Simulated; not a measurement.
Start from `N[CH](F)[AlH][OH]` and change one atom or group to get `N[CH](F)[SnH3]`.

PBE0-D4/def2-TZVP geometries, multiplicity 1. Each molecule was computed in one conformer, which needn't be the lowest.

Elements past krypton have def2 core potentials.

```csv
property,`N[CH](F)[AlH][OH]`
HOMO–LUMO gap (B3LYP/def2-TZVPP) / eV,6.30
HOMO energy (ωB97M-V/def2-TZVPP) / eV,-9.80
LUMO energy (PBE/def2-TZVPP) / eV,-1.55
LUMO energy (ωB97M-V/def2-TZVPP) / eV,0.81
size of the dipole moment (B3LYP/def2-TZVPP) / D,1.63
size of the dipole moment (PBE/def2-TZVPP) / D,1.69
```

Problem. What does the change do to each property? (Estimate.)

Solution. The program gave:
```json
{"property": "HOMO–LUMO gap (B3LYP/def2-TZVPP) / eV", "`N[CH](F)[SnH3]`": "7.45", "shift": "1.15"}
{"property": "HOMO energy (ωB97M-V/def2-TZVPP) / eV", "`N[CH](F)[SnH3]`": "-9.95", "shift": "-0.15"}
{"property": "LUMO energy (PBE/def2-TZVPP) / eV", "`N[CH](F)[SnH3]`": "-0.54", "shift": "1.01"}
{"property": "LUMO energy (ωB97M-V/def2-TZVPP) / eV", "`N[CH](F)[SnH3]`": "1.52", "shift": "0.71"}
{"property": "size of the dipole moment (B3LYP/def2-TZVPP) / D", "`N[CH](F)[SnH3]`": "1.21", "shift": "-0.42"}
{"property": "size of the dipole moment (PBE/def2-TZVPP) / D", "`N[CH](F)[SnH3]`": "1.24", "shift": "-0.45"}
```

With PBE0 the HOMO falls by 0.21 eV and the LUMO rises by 0.97 eV, so the gap widens by about 1.18 eV. PBE moves the HOMO by -0.28 eV and ωB97M-V by -0.15 eV. Dipoles are sizes alone; their direction can turn.

B3LYP here is the variant with VWN-RPA as its local correlation; programs differ in this.

Positive LUMOs are unbound, so they and the gaps depend on the basis.

Wall times of runs on species here (10 atoms): PBE0-D4/def2-TZVPP single point (2 runs), 2.3 to 2.6 s each; wB97M-V/def2-TZVPP single point (2 runs), 8.5 to 10 s each; PBE0-D4/def2-TZVP relaxation (2 runs), 28 to 33 s each. They ran on 4 threads of Arm Neoverse V1 or Arm Neoverse V2. The hosts were shared, so the times are rough. The program was a development build.
